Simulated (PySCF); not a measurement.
# Finite-field polarisability of Zr²⁺ (zirconium, charge +2)

[Kr] 4d2, high-spin 3F determinant. All numbers are calculated (PySCF 2.14, a scalar-relativistic core potential, in def2-QZVPPD with the def2 core potential (28 electrons) (7s5p4d3f2g, 81 functions)). Frozen: 4s2 4p6. Energy changes in a uniform field (μhartree):

| axis | F (au) | HF | MP2 | CCSD | CCSD(T) |
| --- | --- | --- | --- | --- | --- |
| x | 0.0042 | -98.833 | -99.350 | -99.886 | -99.886 |
| x | 0.0084 | -395.872 | -397.970 | -400.166 | -400.166 |
| y | 0.0042 | -98.833 | -99.350 | -99.886 | -99.886 |
| y | 0.0084 | -395.872 | -397.970 | -400.166 | -400.166 |
| z | 0.0042 | -98.896 | -99.413 | -99.948 | -99.948 |
| z | 0.0084 | -396.880 | -398.977 | -401.156 | -401.156 |

Derive α along x at CCSD(T) from the two fields.

With ΔE = −αF²/2 − γF⁴/24, α = −(16 ΔE(F) − ΔE(2F))/(6F²) = 11.32 bohr³.

And the mean polarisability at each level?

HF 11.20, MP2 11.26, CCSD 11.32, CCSD(T) 11.32 bohr³.
